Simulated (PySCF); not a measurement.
# Static response to an electric field

(H2B-mu-SMe)2, C2H10B2S2.
Cartesian coordinates in Å at the PBE0-D3(BJ)/def2-SVP level; atoms count from 1:
```xyz
16
C2H10B2S2 angstrom
B     -0.7467    0.2677    1.4712
H     -1.6942    0.1553    2.2161
H      0.2224    0.8660    1.8882
S     -0.2879   -1.5195    0.8137
C      1.4774   -1.4296    0.4263
B     -1.1861   -0.8561   -0.7958
H     -2.2850   -1.3617   -0.8420
H     -0.4874   -0.9519   -1.7825
S     -1.4052    1.0035   -0.2206
C      0.0102    1.8771   -0.9334
H      1.7252   -2.2688   -0.2371
H      1.7342   -0.4834   -0.0627
H      2.0385   -1.5245    1.3654
H     -0.2004    2.0568   -1.9960
H      0.1164    2.8377   -0.4119
H      0.9344    1.2975   -0.8326
```

Level: PBE0/def2-SVPD (PySCF), static field, nuclei fixed, core orbitals frozen in the response. The polarisability tensor in these axes (au):

```
x    94.01  -4.07   1.23
y    -4.07 100.71  -4.52
z     1.23  -4.52  92.09
```

What are the eigenvalues, a third of the trace, and Δα (Δα² = ½Σ(αi − αj)² over the three pairs)?

Principal values 90.07, 92.37 and 104.37 au; mean 95.61 au = 14.17 Å³ = 15.76 × 10⁻⁴⁰ C²·m²/J; Δα = 13.30 au (14 % of the mean).

What is the dipole moment, and where does it point?

(3.00, 0.91, -1.03) D, 3.30 D in size, pointing from the negative to the positive side. Measured along this direction, the outermost atoms are H2 and H7 at the negative end and H16 and H12 at the positive end.

Give the eigenvalues of the traceless quadrupole moment Θ = ½Σq(3rr − r²1), origin at the centre of nuclear charge.

-7.60, 0.79, 6.81 D·Å. The values depend on the origin, since the dipole doesn't vanish. The electronic extent ⟨r²⟩ about the same centre is 941 bohr², a root-mean-square distance of 2.03 Å for the 64 electrons.

What depolarisation ratio follows for Rayleigh scattering of linearly polarised light, taking the static tensor?

ρ = 3Δα²/(45ᾱ² + 4Δα²) = 530.5/(411323 + 707.3) = 0.00129.

In a dilute gas of rigid molecules at 250 K, how does the orientational term μ²/3kT compare with the electronic polarisability?

In Gaussian units μ²/3kT = 104.98 Å³ against 14.17 Å³, a ratio of 7.41; the Debye molar polarisation (4π/3)N_A(α + μ²/3kT) is 300.6 cm³/mol, leaving out the vibrational part.

Geometry: PBE0-D3(BJ)/def2-SVP, one conformer, isolated molecule.

The run behind these numbers computed excited states and ΔSCF ions as well. Time: 1.7 min of wall time (grids of density and orbitals included); peak memory 1.0 GiB. Hardware: one thread, Arm Neoverse V2 (aarch64), shared host with 32 logical CPUs at a one-minute load of 18.
